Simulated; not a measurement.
Reactions of `C[S][Zn][CH3]`.

Isolated molecules relaxed with PBE0-D4/def2-TZVP; ΔE leaves out vibrations. CBS: MP2 limit from def2 TZ/QZ plus the TZ coupled-cluster correction, frozen cores. This one scheme is used for every species, atoms too. For atomizations the MP2-based limit and the directly extrapolated one differ by several kJ/mol either way, and by 10 to 25 for some Ge, Se and Sn compounds, so smaller differences from it don't rank the levels. Functionals use def2-TZVPP. B3LYP here is the variant with VWN-RPA as its local correlation; programs differ in this. No spin–orbit coupling; open shells (•) take unrestricted orbitals. Spin–orbit coupling would lower the free atoms: a little for C, S. For Se outer-core shells are correlated without core-valence functions, so the limit isn't a true one: a few kJ/mol of doubt a bond, and 10 to 20 or more in all where bonds break to atoms. Scalar relativity is left out up to krypton. Each species was taken in one conformer, which may not be the lowest.

| reaction | ωB97X-V (eV) | MP2/CBS(def2) (eV) | B3LYP-D4 (eV) | CCSD(T)/CBS(def2) (eV) |
| --- | --- | --- | --- | --- |
| `C[S][Zn][CH3]` + HCl → `C[S][Zn][Cl]` + CH₄ | -1.60 | -1.60 | -1.59 | -1.61 |
| `C[S][Zn][CH3]` + `F[Si](F)(F)S[Si](F)(F)F` → `[CH3][Zn][S][Si](F)(F)F` + `CS[Si](F)(F)F` | -0.51 | -0.49 | -0.46 | -0.50 |
| `C[S][Zn][CH3]` + `[SiH3]N[SiH3]` → `[CH3][Zn][N]([SiH3])[SiH3]` + CH₃SH | 0.37 | 0.35 | 0.38 | 0.35 |
| `C[S][Zn][CH3]` + `FC(F)(F)[SeH]` → `[CH3][Zn][Se]C(F)(F)F` + CH₃SH | -0.38 | -0.38 | -0.36 | -0.39 |
| `C[S][Zn][CH3]` → `[CH2]` (triplet) + `C[S][ZnH]` | 4.89 | 5.05 | 4.72 | 4.86 |
| `C[S][Zn][CH3]` + `CCC(CC)C(C)C` → `C[S][Zn][CH](C)C` + `CCC(C)CC` | 0.28 | 0.30 | 0.21 | 0.28 |
| `C[S][Zn][CH3]` → 2 C• + 6 H• + S• + Zn (atom) | 34.40 | 34.64 | 34.03 | 34.22 |
| `C[S][Zn][CH3]` + PH₃ → `[CH3][Zn][PH2]` + CH₃SH | 0.35 | 0.38 | 0.35 | 0.36 |
| `C[S][Zn][CH3]` + `[AlH2][Cl]` → `[CH3][AlH][Cl]` + `C[S][ZnH]` | -0.21 | -0.12 | -0.22 | -0.16 |
| `C[S][Zn][CH3]` → `[CH3][Zn][CH2]S` | 1.09 | 1.10 | 1.09 | 1.09 |

Largest T1 diagnostic: 0.017, for Zn (atom).

Wall-clock times of runs on species here (2 to 26 atoms): PBE0-D4/def2-TZVPP single point (22 runs), 0.2 to 14 s each on 2 to 6 threads, plus one NVIDIA H100 GPU for 6 of the runs; PBE0-D4/def2-TZVP vibrational analysis (19 runs), 1.5 s to 3.2 min each on 2 to 4 threads, plus one NVIDIA H100 GPU for 5 of the runs. They ran on various AMD EPYC, Arm Neoverse and Intel Xeon processors (where recorded). Some hosts and some GPUs were shared, so the times are rough. The program was a development build.
